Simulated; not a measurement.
Kinetic energies: the exact non-interacting value of the Kohn-Sham orbitals and orbital-free approximations, as 100 (|E| - |E exact|)/|E exact|, negative where the magnitude is too small. Species: Gd3+ [Xe] 4f7; Yb [Xe] 4f14 6s2; Ra [Rn] 7s2. Calculated with a radial shooting solver on a logarithmic mesh with Libxc functionals: non-relativistic Kohn-Sham, PBE, spin-polarised, spherical densities, point nucleus. Every spin shell is full or empty, so the densities are truly spherical. Functionals are evaluated on that one density, not self-consistently.

| functional | Gd3+ | Yb | Ra |
|---|---|---|---|
| exact (hartree) | 10819.0 | 13391.6 | 23093.3 |
| Thomas-Fermi | -4.99 | -4.89 | -4.46 |
| von Weizsacker | -61.70 | -62.92 | -65.72 |
| TF + vW/9 | -0.73 | -0.77 | -0.65 |
| TF + vW/5 | +2.67 | +2.53 | +2.40 |
| LC94 | -0.01 | -0.05 | +0.04 |
| APBEK | +0.03 | -0.02 | +0.06 |
| revAPBEK | +0.19 | +0.13 | +0.19 |
| Perdew 92 | -0.73 | -0.76 | -0.64 |
| LKT | +17.38 | +16.70 | +15.36 |
| PG1 | +13.58 | +13.02 | +11.96 |
| DePristo-Kress | -0.20 | -0.26 | -0.19 |
| Ernzerhof | -0.49 | -0.54 | -0.45 |

Timing: 3 timed runs behind this took 0.22 to 0.29 s of wall time each, on one thread (processor not recorded).
